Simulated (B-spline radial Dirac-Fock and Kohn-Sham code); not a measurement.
**Compton profile of Bh¹⁰²⁺**

System: bohrium as Bh¹⁰²⁺, configuration [He] 2s2 2p1 (predicted ground configuration).

Method: the impulse approximation on Dirac-Fock orbitals of the configuration average with a finite nucleus. Computed with a radial B-spline solver. pz is in atomic units of momentum; subshell profiles are per electron, for a selection of subshells; open shells are spread over both j values by their weights.

```csv
pz,J total,J 2s1/2,J 2p1/2,J 2p3/2
10,0.05619,0.0169,0.00937,0.0120
15,0.04920,0.0137,0.00921,0.0116
20,0.04138,0.0103,0.00886,0.0108
30,0.02733,0.00477,0.00757,0.00822
40,0.01804,0.00187,0.00583,0.00537
60,0.009860,0.000519,0.00286,0.00182
100,0.004580,0.000421,0.000619,0.000200
```

Task: What is the peak value J(0), and which subshell contributes most to it?

Result: J(0) = 0.06285. The 2s1/2 subshell gives the largest part, 64 %.

Mean momentum ⟨p⟩ by subshell (a.u.): 1s1/2 156, 2s1/2 56.9, 2p1/2 72.3, 2p3/2 51.7.
